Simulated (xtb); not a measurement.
HS2 (SMILES [S]S), doublet, from a rough starting geometry.

The xtb input:
```
$ xtb mol.xyz --gfn 2 --uhf 1 --opt vtight --json

# file mol.xyz
3

S      1.41851544    -0.27751307    -0.01669115
S     -0.32525655     0.64698765     0.02364505
H     -1.16213662    -0.35617295     0.03151661
```

Q: What is the computed total energy at the end of the optimisation (xtb with GFN2-xTB)?

A: -6.9849 Eh

Q: What is the computed dipole moment (GFN2-xTB)?

A: 2.16 D
